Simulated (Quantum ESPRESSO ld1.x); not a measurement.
The numbers below are computed, except where a source is named.
All-electron atom: U I in [Hg] 5f3 6p5 6d1 7s2 6f1 (not the ground configuration). Level of theory: scalar-relativistic Kohn-Sham, LDA (Slater exchange, VWN5 correlation), spin-unpolarised, spherical densities, point nucleus (ld1.x of Quantum ESPRESSO 7.5).

Normalised radial functions P(r) = r R(r), r in bohr:

| r | 6p | 5f |
|---|---|---|
| 0.00234 | 0.0084 | 0.0000 |
| 0.003353 | 0.0148 | 0.0000 |
| 0.004845 | 0.0259 | 0.0000 |
| 0.006945 | 0.0437 | 0.0000 |
| 0.01003 | 0.0715 | 0.0001 |
| 0.01438 | 0.1084 | 0.0004 |
| 0.02078 | 0.1483 | 0.0016 |
| 0.02978 | 0.1661 | 0.0053 |
| 0.04303 | 0.1202 | 0.0169 |
| 0.06168 | -0.0173 | 0.0479 |
| 0.08912 | -0.1907 | 0.1208 |
| 0.1277 | -0.1982 | 0.2475 |
| 0.1846 | 0.0846 | 0.3952 |
| 0.2645 | 0.3218 | 0.4219 |
| 0.3822 | 0.0296 | 0.1683 |
| 0.5478 | -0.4451 | -0.3220 |
| 0.7915 | -0.2247 | -0.7734 |
| 1.135 | 0.5427 | -0.8875 |
| 1.639 | 0.8907 | -0.6875 |
| 2.35 | 0.5838 | -0.3904 |
| 3.395 | 0.1864 | -0.1582 |
| 4.866 | 0.0277 | -0.0438 |
| 7.03 | 0.0013 | -0.0064 |
| 10.08 | 0.0000 | -0.0004 |
| 14.56 | 0.0000 | 0.0000 |
| 20.87 | 0.0000 | 0.0000 |
| 30.15 | 0.0000 | 0.0000 |
| 43.22 | 0.0000 | 0.0000 |

6p: eigenvalue -30.633 eV, 4 radial nodes at r = 0.0595, 0.169, 0.390, 0.885 bohr, <r> = 1.79 bohr, 90 % of the charge inside 2.57 bohr. 5f: eigenvalue -11.142 eV, 1 radial node at r = 0.438 bohr, <r> = 1.42 bohr, 90 % of the charge inside 2.28 bohr.

Run time: the run behind this took 0.93 s (wall time) on one thread of Intel Xeon at 2.6 GHz. The host was shared with other jobs.
